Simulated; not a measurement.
A set of 12 reactions (ligand exchange), with CCSD(T)/CBS values in kJ/mol:

```csv
reaction,ΔE
`C[SiH2][BH][ZnH]` + `[OH][GeH3]` → `[ZnH][O][GeH3]` + `B[SiH2]C`,-78.4
`[F][Na]` + HCl → `[Na][Cl]` + H–F,-77.3
`C[SiH2][SiH](C)Cl` + HCl → `C[SiH2][SiH](Cl)Cl` + CH₄,-100.3
`C=[N][AlH2]` + `O/C=N/[SiH3]` → `[AlH2][O]/C=N\[SiH3]` + `C=N`,-40.1
`CC(C)[NH][InH][Cl]` + CH₃OH → `C[O][InH][Cl]` + `CC(C)N`,-8.5
`F[SiH2][SiH]1C[SiH2]1` + `C#CNC` → `C#CN(C)[SiH2]F` + `C1[SiH2][SiH2]1`,-65.9
`[OH][SnH2][OH]` + CH₃NH₂ → `C[NH][SnH2][OH]` + H₂O,24.6
`C[Si](Cl)(Cl)Cl` + `C=CS` → `C=CS[Si](Cl)(Cl)Cl` + CH₄,-44.0
`C[SiH2]C(F)BF` + H–F → `FBF` + `C[SiH2]CF`,-146.9
`[SeH][SiH2][TeH]` + H₂Se → `[SeH][SiH2][SeH]` + H₂Te,-2.9
`[CH3][Al]([NH2])[OH]` + NH₃ → `[NH2][Al]([NH2])[OH]` + CH₄,-85.3
`CC[SiH2]O[SiH3]` + H₂S → `[SiH3]O[SiH2]S` + `CC`,-71.6
```

Isolated molecules relaxed with PBE0-D4/def2-TZVP; ΔE leaves out vibrations. CBS: MP2 limit from def2 TZ/QZ plus the TZ coupled-cluster correction, frozen cores. This one scheme is used for every species. Double bonds are as drawn, so ΔE can hold a change between cis and trans. DFT in def2-TZVPP. B3LYP here is the variant with VWN-RPA as its local correlation; programs differ in this. def2 core potentials past Kr. For Ge, In, Na, Se, Sn, Te outer-core shells are correlated without core-valence functions, which leaves a few kJ/mol of doubt a bond. Scalar relativity is left out up to krypton. One conformer a species, not always the lowest.

Q: Give the mean, mean absolute and largest difference (level minus CCSD(T)/CBS, kJ/mol) for: r2SCAN-D4, PBE0-D4, B3LYP-D4, r2SCAN, PBE0, B3LYP, HF/def2-TZVPP, MP2/def2-TZVPP, SCS-MP2/def2-TZVPP, CCSD(T)/def2-TZVPP, HF/def2-QZVPP, MP2/def2-QZVPP, SCS-MP2/def2-QZVPP, MP2/CBS(def2). (An estimate is asked.)

A: Computed: 
| level | mean | mean absolute | largest |
| --- | --- | --- | --- |
| r2SCAN-D4 | 0.9 | 4.8 | 10.3 |
| PBE0-D4 | 3.6 | 5.0 | 16.0 |
| B3LYP-D4 | 0.3 | 4.0 | 7.0 |
| r2SCAN | 0.9 | 5.4 | 11.1 |
| PBE0 | 3.9 | 6.5 | 17.0 |
| B3LYP | 1.0 | 7.3 | -14.1 |
| HF/def2-TZVPP | -6.6 | 12.4 | -28.6 |
| MP2/def2-TZVPP | -2.3 | 3.0 | -8.7 |
| SCS-MP2/def2-TZVPP | -2.7 | 3.7 | -10.0 |
| CCSD(T)/def2-TZVPP | 0.0 | 1.8 | -4.6 |
| HF/def2-QZVPP | -7.0 | 13.0 | -29.5 |
| MP2/def2-QZVPP | -2.4 | 3.5 | -8.2 |
| SCS-MP2/def2-QZVPP | -2.9 | 3.6 | -11.0 |
| MP2/CBS(def2) | -2.3 | 3.7 | -7.9 |

The largest T1 diagnostic in the set is 0.016, for `C[O][InH][Cl]` (customary mark 0.02).

CCSD(T)/CBS is a level of theory with its own doubt, and the functionals carry their triple-zeta basis error, so these figures describe this set and don't rank the functionals.

Wall times of runs on species here (2 to 15 atoms): PBE0-D4/def2-TZVPP single point (44 runs), 0.15 to 12 s each on 2 to 4 threads, plus one NVIDIA H100 GPU for 5 of the runs; r2SCAN-D4/def2-TZVPP single point (44 runs), 0.45 to 9.5 s each on 2 to 4 threads, plus one NVIDIA H100 GPU for 5 of the runs; PBE0-D4/def2-TZVP relaxation (44 runs), 0.6 to 78 s each on 2 to 4 threads, plus one NVIDIA H100 GPU for 5 of the runs; PBE0-D4/def2-TZVP vibrational analysis (34 runs), 0.8 s to 3.1 min each on 2 to 4 threads. They ran on various AMD EPYC, Arm Neoverse and Intel Xeon processors (where recorded). Some hosts and some GPUs were shared, so the times are rough. The program was a development build.
